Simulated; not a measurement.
Cost and result up the ladder for Ru(C5H4Et)2 (C₁₄H₁₈Ru) (33 atoms). Total charge 0; singlet. Geometry: r2SCAN-D4/def2-SVP.

```xyz
33

C    -0.026   -0.713   -2.055
C    -0.683   -1.950   -2.590
C    -0.501   -2.095   -4.104
C     1.344   -0.592   -1.628
C     1.596    0.779   -1.284
C     0.385    1.517   -1.500
C    -0.611    0.600   -1.978
C     0.022    0.716    2.054
C     0.602    1.996    2.576
C     0.403    2.149    4.087
C     0.682   -0.563    2.006
C    -0.254   -1.543    1.533
C    -1.503   -0.879    1.290
C    -1.333    0.510    1.614
Ru    0.031   -0.017    0.005
H    -0.267   -2.833   -2.075
H    -1.758   -1.925   -2.341
H     0.567   -2.145   -4.369
H    -0.933   -1.232   -4.637
H    -0.989   -3.008   -4.481
H     2.065   -1.409   -1.578
H     2.542    1.188   -0.926
H     0.248    2.587   -1.337
H    -1.640    0.850   -2.241
H     1.678    2.031    2.333
H     0.138    2.846    2.047
H     0.880    1.320    4.633
H    -0.668    2.140    4.346
H     0.834    3.093    4.455
H     1.721   -0.749    2.284
H    -0.054   -2.605    1.389
H    -2.419   -1.348    0.929
H    -2.099    1.283    1.542
```

The program on 2 threads of AMD EPYC 7R13 on a shared host and a share (18 GiB) of an NVIDIA H100 80GB HBM3. Times are rough, and most runs start from the orbitals of an earlier one. ωB97X-V/def2-TZVP serves as the yardstick here, not as an exact answer. Differences are given only for rows in sets of like size (and for xTB, whose basis is part of the method), since another set adds its own error. Binding counts from free atoms at the same level (C triplet, Ru quintet, H doublet; other spins of the atoms weren't run), without zero-point energy or a counterpoise term.

In the def2 sets Ru takes a core potential; there is no spin–orbit coupling. Correlated methods freeze 14 core orbitals; core or outer-core shells of Ru are correlated, in sets that lack core-valence functions. The rows differ in basis, and correlated rows in double-zeta sets carry the largest basis error. Single mean-field runs in def2-TZVP are fitted with def2-universal-jkfit. No other spin state of charge 0 was run. Another isomer (singlet) lies 0.30 eV lower at PBE0-D4/def2-TZVP; other spin states weren't run for this one.

Correlated methods converge slowly with the basis, most of all in double-zeta sets.

```csv
level,functions,wall time,binding energy per atom (eV),difference from ωB97X-V/def2-TZVP (eV),remarks
PBE-D4/def2-SVP,317,2.8 s,4.92,–,–
PBE0-D4/def2-TZVP,582,4 s,4.77,0.06,–
MP2/def2-TZVP,582,4.8 s,4.73,0.02,test for broken spin undecided
r2SCAN-D4/def2-TZVP,582,4.9 s,4.74,0.02,–
PBE-D4/def2-TZVP (with forces),582,5.5 s,4.86,0.15,–
PBE0-D4/def2-SVP,317,7 s,4.83,–,–
ωB97X-V/def2-TZVP,582,8 s,4.72,0.00,–
CCSD(T)/def2-SVP,317,34 s,4.56,–,test for broken spin undecided
```
